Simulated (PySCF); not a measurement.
The PySCF input:
```python
from pyscf import gto, scf

mol = gto.M(
    atom='''
F    -1.255211   -0.590163   -1.107334
C    -0.817884    0.019610   -0.022939
F    -1.315279   -0.587090    1.037016
F    -1.240675    1.268630   -0.036572
Br    1.120223   -0.026859    0.031418
''',
    basis='sto-3g',
    charge=0,
    spin=0,
    verbose=4,
)

mf = scf.RHF(mol)
mf.kernel()
```

**Question.** What does this run give for the HOMO-LUMO gap, HOMO energy, Mulliken (on the basis functions themselves) charges in atom order, dipole moment, number of basis functions, total energy?

**Answer.** 
```yaml
HOMO-LUMO gap: 17.73 eV
HOMO energy: -9.42 eV
Mulliken (on the basis functions themselves) charges in atom order: F1 -0.14, C2 0.44, F3 -0.14, F4 -0.14, Br5 -0.03
dipole_moment: 0.53 D
number_of_basis_functions: 38
total_energy: -2876.1912 Eh
```
